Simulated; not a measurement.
One change: `F[Si](F)(Cl)[S][GeH2][Cl]` becomes `C=C[Si](F)(F)Cl`.

PBE0-D4/def2-TZVP geometries, multiplicity 1. Each molecule was computed in one conformer, which needn't be the lowest.

Scalar relativity is left out up to krypton.

```json
{"property": "size of the dipole moment (PBE/def2-TZVPP) / D", "`F[Si](F)(Cl)[S][GeH2][Cl]`": "2.05"}
{"property": "LUMO energy (ωB97M-V/def2-TZVPP) / eV", "`F[Si](F)(Cl)[S][GeH2][Cl]`": "0.87"}
{"property": "HOMO–LUMO gap (ωB97M-V/def2-TZVPP) / eV", "`F[Si](F)(Cl)[S][GeH2][Cl]`": "11.40"}
{"property": "HOMO–LUMO gap (B3LYP/def2-TZVPP) / eV", "`F[Si](F)(Cl)[S][GeH2][Cl]`": "6.75"}
{"property": "LUMO energy (B3LYP/def2-TZVPP) / eV", "`F[Si](F)(Cl)[S][GeH2][Cl]`": "-1.35"}
{"property": "size of the dipole moment (ωB97M-V/def2-TZVPP) / D", "`F[Si](F)(Cl)[S][GeH2][Cl]`": "2.19"}
```

Question: Give the same properties after the change, and the shifts. (Estimate.)

Answer: The calculation gave: 
| property | `C=C[Si](F)(F)Cl` | shift |
| --- | --- | --- |
| size of the dipole moment (PBE/def2-TZVPP) / D | 2.31 | 0.26 |
| LUMO energy (ωB97M-V/def2-TZVPP) / eV | 0.96 | 0.09 |
| HOMO–LUMO gap (ωB97M-V/def2-TZVPP) / eV | 11.98 | 0.58 |
| HOMO–LUMO gap (B3LYP/def2-TZVPP) / eV | 7.11 | 0.36 |
| LUMO energy (B3LYP/def2-TZVPP) / eV | -1.41 | -0.06 |
| size of the dipole moment (ωB97M-V/def2-TZVPP) / D | 2.40 | 0.21 |

With PBE0 the HOMO falls by 0.40 eV and the LUMO falls by 0.13 eV, so the gap widens by about 0.27 eV. PBE moves the HOMO by -0.48 eV and ωB97M-V by -0.49 eV. Dipoles are sizes alone; their direction can turn.

B3LYP here is the variant with VWN-RPA as its local correlation; programs differ in this.

Positive LUMOs are unbound, so they and the gaps depend on the basis.

Wall-clock times of runs on species here (9 atoms): PBE0-D4/def2-TZVPP single point (2 runs), 2 to 3.3 s each on 2 to 4 threads, plus one NVIDIA H100 GPU for one of the runs; PBE0-D4/def2-TZVP vibrational analysis, 2.5 min on 4 threads. The processor was AMD EPYC 7R13 (where recorded). Some hosts and some GPUs were shared, and the program was a development build.
